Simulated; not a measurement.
Values are calculated unless marked as measured or tabulated.
All-electron atom: In2+ in [Kr] 4d10 5s1. Level of theory: scalar-relativistic Kohn-Sham, SOGGA, spin-polarised, spherical densities, finite nucleus; open shells are filled with parallel spins first (spin-orbit coupling, left out, can overturn this in heavy ions); Fermi nuclear charge, rms radius 4.6156 fm (a radial shooting solver on a logarithmic mesh with Libxc functionals).

Unscreened Slater integrals over Kohn-Sham orbitals (cm^-1). They are taken over the spin-up orbitals.

F0(5s,5s): 84867
F0(5s,4d): 103130
G2(5s,4d): 15848
F0(5s,4p): 106310
G1(5s,4p): 7028.5
F0(5s,4s): 107190
G0(5s,4s): 4679.8
F0(4d,4d): 170130
F2(4d,4d): 84685
F4(4d,4d): 55433
F0(4d,4p): 188610
F2(4d,4p): 93520
G1(4d,4p): 118240
G3(4d,4p): 72397
F0(4d,4s): 194440
G2(4d,4s): 87889
F0(4p,4p): 214130
F2(4p,4p): 112120
F0(4p,4s): 222670
G1(4p,4s): 151100
F0(4s,4s): 232440

Run time: the run behind this took 0.2 s on one thread of Arm Neoverse V2. The host was shared with other jobs, which can slow a run.
